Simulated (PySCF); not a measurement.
**Electron correlation in Am(79+) (americium, charge +79)**

[Ne] 3s2 3p4, high-spin 3P determinant. All numbers are calculated (PySCF 2.14, scalar relativity by spin-free X2C-1e, in an even-tempered Gaussian basis (16 s from 27 bohr⁻², ratio 2.5; 13 p from 36 bohr⁻², ratio 2.5; 4 d from 140 bohr⁻², ratio 2.7; 4 f from 210 bohr⁻², ratio 2.7)). Frozen: 1s2; 14 electrons correlated; the 18 highest virtual orbitals of each spin left out.

```tsv
level	correlation energy (mhartree)
CCSD	-664.84
(T)	-0.32
CCSD(T)	-665.16
```

Diagnostics: T1 = 0.00014, D1 = 0.0006, largest double amplitude 0.010.

Spin-orbit coupling is strong in this species (close to jj coupling), so the high-spin LS determinant is a model state, not a physical level.

Cost of the coupled-cluster step: roughly 60 core-seconds, for 14 correlated electrons.

Iterations:

```
CC2 = 0
CCSD nocc = (np.int64(8), np.int64(6)), nmo = (84, 84)
frozen orbitals [[0, 85, 86, 87, 88, 89, 90, 91, 92, 93, 94, 95, 96, 97, 98, 99, 100, 101, 102], [0, 85, 86, 87, 88, 89, 90, 91, 92, 93, 94, 95, 96, 97, 98, 99, 100, 101, 102]]
max_cycle = 100
direct = 0
conv_tol = 1e-08
conv_tol_normt = 1e-06
diis_space = 8
diis_start_cycle = 0
Init t2, MP2 energy = -0.657261251578908
Init E_corr(UCCSD) = -0.657261251578909
cycle = 1  E_corr(UCCSD) = -0.66407276440168  dE = -0.00681151282  norm(t1,t2) = 0.00230799
cycle = 2  E_corr(UCCSD) = -0.664768531747336  dE = -0.000695767346  norm(t1,t2) = 0.000234014
cycle = 3  E_corr(UCCSD) = -0.664839304454635  dE = -7.07727073e-05  norm(t1,t2) = 2.55705e-05
cycle = 4  E_corr(UCCSD) = -0.664838964776652  dE = 3.39677983e-07  norm(t1,t2) = 5.79435e-07
cycle = 5  E_corr(UCCSD) = -0.664838963781264  dE = 9.95388105e-10  norm(t1,t2) = 9.19992e-09
UCCSD converged
E(UCCSD) = -22174.65848491992  E_corr = -0.6648389637812635
UCCSD(T) correction = -0.000319973448660546
```

At this charge the one-electron X2C treatment keeps the bare 1/r₁₂, with no two-electron picture change or Breit term. The effect here is smaller than on the frozen 1s shell; and a scalar Hamiltonian misses the large spin-orbit splitting of the p shells.

Spin-orbit coupling is strong in this species, so the high-spin LS determinant is a model state.
